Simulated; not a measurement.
Reactions of `OC(O)[SeH]`.

Isolated molecules relaxed with PBE0-D4/def2-TZVP; ΔE leaves out vibrations. CBS: MP2 limit from def2 TZ/QZ plus the TZ coupled-cluster correction, frozen cores. This one scheme is used for every species. DFT in def2-TZVPP. B3LYP here is the variant with VWN-RPA as its local correlation; programs differ in this. Elements past krypton have def2 core potentials. For Ge, I, Se outer-core shells are correlated without core-valence functions, which leaves a few kJ/mol of doubt a bond. Scalar relativity is left out up to krypton. One conformer a species, not always the lowest.

```csv
reaction,CCSD(T)/CBS(def2) (kJ/mol)
`OC(O)[SeH]` + `C=C(C)I` → `C=C(C)[SeH]` + `OC(O)I`,?
`OC(O)[SeH]` + `[CH3][GeH2][I]` → `C[Se]C(O)O` + `[GeH3][I]`,28
`OC(O)[SeH]` + `[NH2][Zn][OH]` → `[OH][Zn][SeH]` + `NC(O)O`,-128
`OC(O)[SeH]` + `C[S][AlH][F]` → `[F][AlH][SeH]` + `CSC(O)O`,-36
`OC(O)[SeH]` + `[CH2]1[AlH][SiH2]1` → `[SeH][SiH]1[CH2][AlH]1` + `OCO`,?
`OC(O)[SeH]` + `C[SiH3]` → `[SiH3]C[SeH]` + `OCO`,-6
`OC(O)[SeH]` + `NCBO` → `NCB(O)[SeH]` + `OCO`,?
`OC(O)[SeH]` + `[SiH3]C[SiH2]C=S` → `S=C[SiH2][SeH]` + `OC(O)C[SiH3]`,-83
`OC(O)[SeH]` + `C=CCN` → `C=CC(N)[SeH]` + `OCO`,-27
`OC(O)[SeH]` + `NP(O)O` → `OP(O)[SeH]` + `NC(O)O`,-22
```

Q: Fill in the missing values. (Best estimate.)

A: Computed: `OC(O)[SeH]` + `C=C(C)I` → `C=C(C)[SeH]` + `OC(O)I`: -10.8 kJ/mol; `OC(O)[SeH]` + `[CH2]1[AlH][SiH2]1` → `[SeH][SiH]1[CH2][AlH]1` + `OCO`: -126.3 kJ/mol; `OC(O)[SeH]` + `NCBO` → `NCB(O)[SeH]` + `OCO`: -98.5 kJ/mol.

Largest T1 diagnostic: 0.017, for `[NH2][Zn][OH]`.

Wall-clock times of runs on species here (5 to 13 atoms): PBE0-D4/def2-TZVPP single point (27 runs), 0.7 to 5.5 s each on 2 to 4 threads; CCSD(T)/def2-TZVPP single point (25 runs), 1.7 s to 6 min each on 2 to 4 threads, plus one NVIDIA H100 GPU for 3 of the runs. They ran on various AMD EPYC, Arm Neoverse and Intel Xeon processors (where recorded). Some hosts and some GPUs were shared, so the times are rough. The program was a development build.
